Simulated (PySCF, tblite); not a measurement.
Isomers of C7H13ClSi. Computed values, GFN2-xTB/tblite, gas phase, harmonic and unscaled. This tight-binding method is rough: wavenumbers can miss measured ones by several per cent, in bad cases by 10 to 20. Modes of hydrogen on silicon can be 10 to 20 % off. One conformer each.

Electronic energies: PBE0/pcSseg-1 single points on the GFN2-xTB geometries (PySCF, gas phase).

| SMILES | electronic energy, lowest = 0 (kcal/mol) |
| --- | --- |
| CC(C)(C)C1=C[SiH2][C@@H]1Cl | 29.2 |
| C[C@@H]1C[SiH2]C/C(=C/Cl)C1 | 7.0 |
| C=C(C)[Si@H](Cl)CC1CC1 | 0.0 |
| Cl[Si@H](CC1CC1)C1CC1 | 1.5 |
| [SiH3][C@@H]1CCC/C(=C\Cl)C1 | 15.8 |
| C=C(CCl)[C@@H]1CCC[SiH2]1 | 16.1 |
| C[C@H]1CC[SiH2]/C(=C\Cl)C1 | 10.5 |
| C[SiH](C)CCC#CCCl | 34.5 |

How do GFN2-xTB zero-point energies change the relative energies?

| SMILES | ZPE (kcal/mol) | of it from modes above 1550 cm⁻¹ | electronic (kcal/mol) | with ZPE, lowest = 0 (kcal/mol) | lowest mode (cm⁻¹) | rings |
| --- | --- | --- | --- | --- | --- | --- |
| C=C(C)[Si@H](Cl)CC1CC1 | 111.8 | 57.9 | 0.0 | 0.0 | 30 | 1 |
| Cl[Si@H](CC1CC1)C1CC1 | 112.9 | 55.7 | 1.5 | 2.7 | 23 | 2 |
| C[C@@H]1C[SiH2]C/C(=C/Cl)C1 | 111.7 | 56.0 | 7.0 | 6.9 | 60 | 1 |
| C[C@H]1CC[SiH2]/C(=C\Cl)C1 | 112.0 | 55.7 | 10.5 | 10.7 | 41 | 1 |
| [SiH3][C@@H]1CCC/C(=C\Cl)C1 | 110.8 | 54.7 | 15.8 | 14.9 | 59 | 1 |
| C=C(CCl)[C@@H]1CCC[SiH2]1 | 111.6 | 56.1 | 16.1 | 15.9 | 28 | 1 |
| CC(C)(C)C1=C[SiH2][C@@H]1Cl | 110.5 | 56.5 | 29.2 | 27.9 | 43 | 1 |
| C[SiH](C)CCC#CCCl | 109.4 | 58.0 | 34.5 | 32.1 | 9 | 0 |

The zero-point energies span 3.5 kcal/mol, from `C[SiH](C)CCC#CCCl` to `Cl[Si@H](CC1CC1)C1CC1`. The order is unchanged.

And how do the electronic energies of GFN2-xTB itself compare?

`C=C(C)[Si@H](Cl)CC1CC1` 9.6; `Cl[Si@H](CC1CC1)C1CC1` 5.7; `C[C@@H]1C[SiH2]C/C(=C/Cl)C1` 4.4; `C[C@H]1CC[SiH2]/C(=C\Cl)C1` 7.1; `[SiH3][C@@H]1CCC/C(=C\Cl)C1` 0.0; `C=C(CCl)[C@@H]1CCC[SiH2]1` 15.4; `CC(C)(C)C1=C[SiH2][C@@H]1Cl` 26.6; `C[SiH](C)CCC#CCCl` 48.1 kcal/mol, lowest = 0. Against the energies above, taken from the same isomer `C=C(C)[Si@H](Cl)CC1CC1`, the largest difference is 25.4 kcal/mol.

What do entropy and thermal enthalpy add at 298.15 K and 1 bar (rigid rotor, harmonic oscillator, one conformer each)?

```
                     SMILES  point group  symmetry number  S (cal/(mol K))  H − H(0) (kcal/mol)  ZPE + H − H(0) − TS (kcal/mol)
     C=C(C)[Si@H](Cl)CC1CC1           C1                1            111.8                 8.19                            86.7
C[C@@H]1C[SiH2]C/C(=C/Cl)C1           C1                1            100.5                 7.23                            89.0
 C[C@H]1CC[SiH2]/C(=C\Cl)C1           C1                1            101.5                 7.30                            89.0
[SiH3][C@@H]1CCC/C(=C\Cl)C1           C1                1            100.8                 7.19                            88.0
  C=C(CCl)[C@@H]1CCC[SiH2]1           C1                1            103.4                 7.27                            88.0
CC(C)(C)C1=C[SiH2][C@@H]1Cl           C1                1            104.5                 7.89                            87.3
```

Not tabulated: `Cl[Si@H](CC1CC1)C1CC1` (lowest mode only 22 cm⁻¹); `C[SiH](C)CCC#CCCl` (lowest mode only 9 cm⁻¹).

Wall times with 22 atoms in the input: PBE0/pcSseg-1 NMR shielding in PySCF (8 runs), 52 s to 1.8 min each. They ran on one thread of various Arm Neoverse and Intel Xeon processors. The hosts were shared with other jobs, which can slow a run.
